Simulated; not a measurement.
Results of a calculation; reference values are marked as such.
Species: the protactinium ion Pa3+. Configuration: [Rn] 5f2.

Code: a radial shooting solver on a logarithmic mesh with Libxc functionals. Model: Dirac Kohn-Sham, PBE, spin-unpolarised, spherical densities, finite nucleus; open shells are shared between the two j in proportion to 2j + 1; Fermi nuclear charge, rms radius 5.6995 fm.

Energy parts (eV):
total: -742464.29
kinetic: 902836.22
electron-nucleus: -1908222.08
Hartree: 275664.49
exchange-correlation: -12742.93

Orbitals (lengths in bohr, moments of r in powers of bohr; r(90%) holds 90 % of the orbital's charge):
orbital	occ.	eigenvalue (eV)	<r>	r(90%)	small-component weight
1s1/2	2	-112651.3	0.01388	0.0257	1.24e-01
2s1/2	2	-20971.22	0.05750	0.0909	2.92e-02
2p1/2	2	-20234.89	0.04660	0.0788	2.93e-02
2p3/2	4	-16609.92	0.05669	0.0922	2.49e-02
3s1/2	2	-5289.822	0.1496	0.221	1.00e-02
3p1/2	2	-4950.765	0.1406	0.213	9.97e-03
3p3/2	4	-4118.054	0.1588	0.238	8.66e-03
3d3/2	4	-3571.655	0.1370	0.213	8.56e-03
3d5/2	6	-3401.673	0.1424	0.220	8.23e-03
4s1/2	2	-1353.940	0.3258	0.467	3.61e-03
4p1/2	2	-1200.847	0.3242	0.470	3.51e-03
4p3/2	4	-985.0108	0.3605	0.521	3.01e-03
4d3/2	4	-738.5836	0.3579	0.531	2.80e-03
4d5/2	6	-698.7544	0.3688	0.546	2.68e-03
4f5/2	6	-375.2393	0.3596	0.559	2.34e-03
4f7/2	8	-364.9727	0.3651	0.567	2.29e-03
5s1/2	2	-315.0395	0.6831	0.965	1.14e-03
5p1/2	2	-256.0817	0.7117	1.01	1.05e-03
5p3/2	4	-205.8841	0.7909	1.13	8.81e-04
5d3/2	4	-119.2701	0.8914	1.30	6.91e-04
5d5/2	6	-111.8647	0.9199	1.34	6.54e-04
6s1/2	2	-67.4893	1.507	2.13	2.77e-04
6p1/2	2	-50.4804	1.676	2.40	2.23e-04
6p3/2	4	-42.0437	1.886	2.70	1.77e-04
5f5/2	0.857143	-24.5156	1.475	2.37	2.77e-04
5f7/2	1.14286	-23.7629	1.510	2.43	2.65e-04

The highest occupied level is 5f7/2 at -23.763 eV. The density falls to 0.001 e/bohr^3 at r = 3.65 bohr. The electron density at the nucleus is 5.723e+06 e/bohr^3. For comparison, the ionisation energy in NIST's Atomic Spectra Database is 30.9 eV (semi-empirical). In exact Kohn-Sham theory the highest level is minus the ionisation energy, but local and semilocal functionals leave it too shallow, through self-interaction and a potential that decays too fast; potentials with the right tail come closer. Summed over all electrons, <r^2> = 52.30 bohr^2, which gives a Langevin (diamagnetic) susceptibility term of -41.4 x 10^-6 cm^3/mol.

Beside tabulated values, note that spin-unpolarised runs miss the spin-polarisation part of the exchange energy of open shells.

Time and hardware: the run behind this took 0.18 s of wall time on one thread (processor not recorded).
